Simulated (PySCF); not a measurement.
# Levels of Md⁹⁸⁺ from EOM-EA-GCCSD

Reference: closed-shell Md⁹⁹⁺, 1s2; one electron is added. Calculated with PySCF 2.14, two-component X2C-1e with screened spin-orbit coupling, an even-tempered Gaussian basis (15 s from 49 bohr⁻², ratio 2.6; 13 p from 64 bohr⁻², ratio 2.6; 6 d from 66 bohr⁻², ratio 2.8; 3 f from 2700 bohr⁻², ratio 2.8); frozen nothing; the 24 highest virtual spinors dropped; of the others 56 kept and the rest restored at second order. No Breit or QED terms. Binding energies in eV.

| level | Koopmans | second order | EOM-CCSD |
| --- | --- | --- | --- |
| 2s1/2 | 41617.9 | 41618.4 | 41618.4 |
| 2p1/2 | 41328.2 | 41328.9 | 41328.9 |
| 2p3/2 | 34553.7 | 34554.1 | 34554.1 |

Electric-dipole lines between these computed levels:

```tsv
lower	upper	ΔE (eV)	vacuum wavelength (nm)
2s1/2	2p1/2	289.45	4.283
2s1/2	2p3/2	7064.3	0.1755
```

For comparison, the ionisation energy of Md⁹⁸⁺ is 41548 ± 6 eV (theoretical estimate listed by NIST; NIST Atomic Spectra Database, ionization energies).

Only part of the computed levels is shown.
